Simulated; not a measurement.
Relaxed structures of C2H4BF, singlet (PBE0-D4/def2-TZVP; forces vanish, vibrations not checked; lower isomers may exist, and structures with a doubtful reference or unclear bonds are left out; Å). Basis: def2-TZVPP; cores frozen in the correlated methods.

(1) Rank them by CCSD(T) energy, lowest first, and give each one's height above the lowest. Links in brackets join atoms within 1.22 times the sum of their covalent radii (1.1 for two metals). (To be estimated.)
A.
a complex of C₂H₃B ([BH2][C][CH]) + HF
```
8
angstrom
B -0.4993 1.2632 -0.1332
C -0.0455 -0.1519 -0.4652
C 0.3292 -1.2818 -0.6779
F 0.1358 0.9283 1.9941
H -1.6443 1.4597 0.1301
H 0.2469 2.1723 -0.3222
H 0.3902 0.0773 1.7177
H 0.6548 -2.2761 -0.8823
```
B.
a complex of C₂H₃B ([BH]1[CH][CH]1) + HF
```
8
angstrom
B -0.0661 0.3679 -0.6349
C 0.0977 -0.0067 0.7779
C -0.7013 -0.7858 0.0198
F 2.0924 -2.4090 -0.0581
H 0.1448 1.0596 -1.5680
H 1.4471 -1.7456 -0.0585
H 0.4408 0.0568 1.8020
H -1.3239 -1.6639 0.1275
```
C.
C₂H₄BF ([CH2][BH][CH][F])
```
8
angstrom
B 0.3899 0.1901 0.5520
C -0.4982 1.1048 -0.1785
C 0.2884 -1.1455 -0.0943
F 0.9343 -2.2239 0.2753
H -1.0890 0.7737 -1.0312
H -0.6443 2.1579 0.0534
H 1.0820 0.4309 1.4935
H -0.3443 -1.3695 -0.9565
```
D.
C₂H₄BF ([BH2][CH][CH][F])
```
8
angstrom
B -0.5417 1.1617 -0.2097
C 0.3320 0.1033 0.4467
C 0.3031 -1.1264 -0.0688
F 1.0162 -2.1339 0.4111
H -1.2142 0.8553 -1.1530
H -0.5729 2.2869 0.1920
H 0.9760 0.2787 1.3040
H -0.2984 -1.4256 -0.9222
```

The T1 diagnostic stays at or below 0.019. The restricted Hartree–Fock reference is unstable towards an unrestricted one at one or more of these structures. A large double-excitation amplitude points to some diradical character; no triplet was computed.

Results:

(1) By the calculation: D (0.00 kcal/mol), B (13.94 kcal/mol), A (20.78 kcal/mol), C (27.75 kcal/mol). Heights count from the lowest.

For scale, one of the runs: CCSD(T)/def2-TZVPP, 180 basis functions, launched by `dft run in.yaml --threads 2 --pin off --events-out ev --progress --plain --max-ram 4352MiB`. The run took 41 s on 2 CPU threads of an Arm Neoverse V1 (shared host), with 1.9 GiB of host memory at its peak.
